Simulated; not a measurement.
Results of a calculation; reference values are marked as such.
Neutral protactinium inside a hard spherical wall (all orbitals vanish at R), configuration held at [Rn] 5f2 6d1 7s2 and not refilled when levels cross. Code: a radial shooting solver on a logarithmic mesh with Libxc functionals. Model: scalar-relativistic Kohn-Sham, r2SCAN, spin-unpolarised, spherical densities, finite nucleus; meta-GGA in the generalised Kohn-Sham scheme; Fermi nuclear charge, rms radius 5.6995 fm. Eigenvalues in eV, with the zero of energy where the potential of the charges vanishes at infinity; a dash marks a level that is unbound or too diffuse for the functional's potential to be trusted. A positive occupied level is held by the wall or, in an anion where self-interaction has pushed it up, behind a barrier. The pressure on the wall is -dE/dV.

\begin{tabular}{lrrrrrrrrr}
R (bohr) & E (hartree) & kinetic (hartree) & e(6p) & e(7s) & e(6d) & e(5f) & e(7p, empty) & e(7d, empty) & pressure (GPa) \\ \hline
free & -27193.7920 & 31802.028 & -23.201 & -4.255 & -2.274 & -2.064 & -1.009 & - & 0 \\
20 & -27193.7920 & 31802.028 & -23.201 & -4.255 & -2.274 & -2.064 & -1.008 & 0.971 & < 0.0001 \\
12 & -27193.7916 & 31802.032 & -23.168 & -4.231 & -2.245 & -2.030 & -0.910 & 2.773 & 0.00619 \\
8 & -27193.7711 & 31802.181 & -22.457 & -3.615 & -1.620 & -1.317 & 0.415 & 7.156 & 0.753 \\
7 & -27193.7364 & 31802.376 & -21.763 & -2.865 & -0.966 & -0.607 & 1.826 & 10.334 & 2.61 \\
6 & -27193.6432 & 31802.825 & -20.550 & -1.201 & 0.302 & 0.673 & 4.763 & 16.074 & 9.75 \\
5 & -27193.3739 & 31804.004 & -18.375 & 2.824 & 2.951 & 3.092 & 11.366 & 27.281 & 42.9 \\
4 & -27192.4405 & 31807.983 & -13.600 & 14.341 & 9.629 & 8.601 & 28.352 & 52.202 & 257 \\
\end{tabular}

Time and hardware: 8 timed runs behind this needed 0.14 to 0.2 s of wall time each (median 0.15 s), on one thread (processor not recorded).
